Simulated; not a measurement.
Isolated molecules relaxed with PBE0-D4/def2-TZVP; ΔE leaves out vibrations. CCSD(T)/CBS is the MP2 limit (def2-TZVPP, def2-QZVPP) plus CCSD(T) − MP2 in def2-TZVPP, frozen cores. DFT in def2-TZVPP. Elements past krypton have def2 core potentials. For Sn outer-core shells are correlated without core-valence functions, which leaves a few kJ/mol of doubt a bond. One conformer a species, not always the lowest.

Reaction (formal exchange of groups at the Si–N bond): `CN[SiH2]OC` + `N[CH2][SnH3]` → `CO[SiH2][SnH3]` + `CNCN`

`CN[SiH2]OC`:

Cartesian coordinates in Å:
```
C 0.648 0.165 1.860
N 0.268 -0.947 1.017
Si -0.902 -0.905 -0.222
O -0.409 -0.411 -1.713
C 0.058 0.892 -1.960
H 0.747 -0.141 2.907
H -0.129 0.931 1.821
H 1.590 0.636 1.554
H 0.905 -1.726 1.058
H -1.945 0.046 0.254
H -1.391 -2.281 -0.458
H 0.135 1.036 -3.039
H -0.625 1.652 -1.559
H 1.049 1.052 -1.519
```

`N[CH2][SnH3]`:

```xyz
10

N     1.177    0.965    0.488
C    -0.200    0.807    0.048
Sn   -0.640   -1.292   -0.180
H     1.827    0.647   -0.220
H     1.393    1.938    0.673
H    -0.869    1.177    0.829
H    -0.463    1.334   -0.880
H     0.622   -2.005   -1.091
H    -2.119   -1.519   -1.011
H    -0.727   -2.052    1.345
```

`CO[SiH2][SnH3]`:

Cartesian coordinates in Å:
```
C 1.901 0.701 0.153
O 1.458 -0.617 -0.065
Si 0.020 -0.966 -0.787
Sn -1.983 -0.027 0.535
H 1.997 1.255 -0.788
H 1.219 1.252 0.812
H 2.881 0.657 0.631
H -0.052 -2.445 -0.860
H -0.022 -0.403 -2.169
H -1.927 1.678 0.654
H -2.042 -0.650 2.125
H -3.449 -0.435 -0.244
```

`CNCN`:

Z-matrix (Å, degrees):
```
C
N 1 1.446
H 1 1.093 2 110.0
H 1 1.091 2 109.9 3 117.6
H 1 1.104 2 113.8 3 -120.8
C 2 1.453 1 114.0 3 66.7
H 2 1.012 1 110.1 3 -169.9
N 6 1.440 2 114.7 1 -75.2
H 6 1.094 2 107.1 1 164.3
H 6 1.103 2 112.1 1 47.0
H 8 1.013 6 109.8 2 -48.2
H 8 1.011 6 111.4 2 71.0
```

| species | PBE0 energy (Eh) |
| --- | --- |
| `CN[SiH2]OC` | -500.87529 |
| `N[CH2][SnH3]` | -311.25460 |
| `CO[SiH2][SnH3]` | -621.74523 |
| `CNCN` | -190.36664 |

Work out ΔE.

ΔE = (-621.74523) + (-190.36664) − (-500.87529) − (-311.25460) = 0.01802 Eh = +0.49 eV. CCSD(T)/CBS gives +0.65 eV.

Largest T1 diagnostic among the species: 0.013.

From PBE to PBE0 (25 % exact exchange), in def2-TZVPP and without D4, ΔE moves by +0.04 eV.

Wall-clock times of runs on species here (10 to 14 atoms): PBE0-D4/def2-TZVPP single point (4 runs), 1.9 to 3.7 s each on 2 to 4 threads, plus one NVIDIA H100 GPU for one of the runs; MP2/def2-QZVPP single point (4 runs), 3.7 to 34 s each on 2 to 4 threads, plus one NVIDIA H100 GPU for one of the runs; PBE0-D4/def2-TZVP vibrational analysis (2 runs), 2 to 2.9 min each on 2 threads; CCSD(T)/def2-TZVPP single point (4 runs), 3.6 s to 8.4 min each on 2 to 4 threads, plus one NVIDIA H100 GPU for one of the runs. They ran on various AMD EPYC and Arm Neoverse processors. The hosts and some GPUs were shared, and the program was a development build.
